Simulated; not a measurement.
Species: Am III. Configuration: [Rn] 5f7 (the NIST ground configuration).

Method: non-relativistic Kohn-Sham, PBE, spin-polarised, spherical densities, point nucleus; open shells are filled with parallel spins first (spin-orbit coupling, left out, can overturn this in heavy ions); relativity is left out, which matters for an element this heavy; computed with a radial shooting solver on a logarithmic mesh with Libxc functionals.

Energy parts (eV):
| part | energy |
|---|---|
| total | -753748.99 |
| kinetic | 753602.72 |
| electron-nucleus | -1787295.50 |
| Hartree | 292433.49 |
| exchange-correlation | -12489.70 |

Orbitals (lengths in bohr, moments of r in powers of bohr):
1s up: occ. 1; eigenvalue (eV) -107392.2; <r^4> 2.880e-07
1s down: occ. 1; eigenvalue (eV) -107392.2; <r^4> 2.880e-07
2s up: occ. 1; eigenvalue (eV) -18753.70; <r^4> 0.00004483
2s down: occ. 1; eigenvalue (eV) -18753.63; <r^4> 0.00004482
2p up: occ. 3; eigenvalue (eV) -18164.69; <r^4> 0.00002773
2p down: occ. 3; eigenvalue (eV) -18164.65; <r^4> 0.00002773
3s up: occ. 1; eigenvalue (eV) -4781.074; <r^4> 0.001428
3s down: occ. 1; eigenvalue (eV) -4780.000; <r^4> 0.001427
3p up: occ. 3; eigenvalue (eV) -4490.921; <r^4> 0.001234
3p down: occ. 3; eigenvalue (eV) -4489.937; <r^4> 0.001234
3d up: occ. 5; eigenvalue (eV) -3948.819; <r^4> 0.0007822
3d down: occ. 5; eigenvalue (eV) -3948.102; <r^4> 0.0007820
4s up: occ. 1; eigenvalue (eV) -1231.338; <r^4> 0.02698
4s down: occ. 1; eigenvalue (eV) -1230.948; <r^4> 0.02695
4p up: occ. 3; eigenvalue (eV) -1095.899; <r^4> 0.02756
4p down: occ. 3; eigenvalue (eV) -1095.479; <r^4> 0.02752
4d up: occ. 5; eigenvalue (eV) -842.9949; <r^4> 0.02817
4d down: occ. 5; eigenvalue (eV) -842.4817; <r^4> 0.02811
4f up: occ. 7; eigenvalue (eV) -491.4568; <r^4> 0.02751
4f down: occ. 7; eigenvalue (eV) -490.6291; <r^4> 0.02740
5s up: occ. 1; eigenvalue (eV) -276.8270; <r^4> 0.4642
5s down: occ. 1; eigenvalue (eV) -273.1282; <r^4> 0.4591
5p up: occ. 3; eigenvalue (eV) -223.4585; <r^4> 0.5580
5p down: occ. 3; eigenvalue (eV) -219.5660; <r^4> 0.5518
5d up: occ. 5; eigenvalue (eV) -129.7149; <r^4> 0.8987
5d down: occ. 5; eigenvalue (eV) -125.4536; <r^4> 0.8932
5f up: occ. 7; eigenvalue (eV) -23.1272; <r^4> 5.816
5f down: occ. 0; eigenvalue (eV) -18.9794; <r^4> 7.562
6s up: occ. 1; eigenvalue (eV) -49.2122; <r^4> 12.22
6s down: occ. 1; eigenvalue (eV) -46.3024; <r^4> 13.33
6p up: occ. 3; eigenvalue (eV) -34.4924; <r^4> 20.43
6p down: occ. 3; eigenvalue (eV) -32.2005; <r^4> 22.95

The highest occupied level is 5f up at -23.127 eV. Summed over all electrons, <r^2> = 57.96 bohr^2, which gives a Langevin (diamagnetic) susceptibility term of -45.9 x 10^-6 cm^3/mol. The electron density at the nucleus is 6.195e+05 e/bohr^3. Spin moment in Bohr magnetons: 7. The spin density at the nucleus is -0.121 e/bohr^3 (1s 0.005, 2s -0.402, 3s -1.057, 4s 0.246, 5s -4.797, 6s 5.884). Virial ratio -V/T = 2.00019.

Timing: the run behind this needed 0.41 s (wall time) on one thread (processor not recorded).
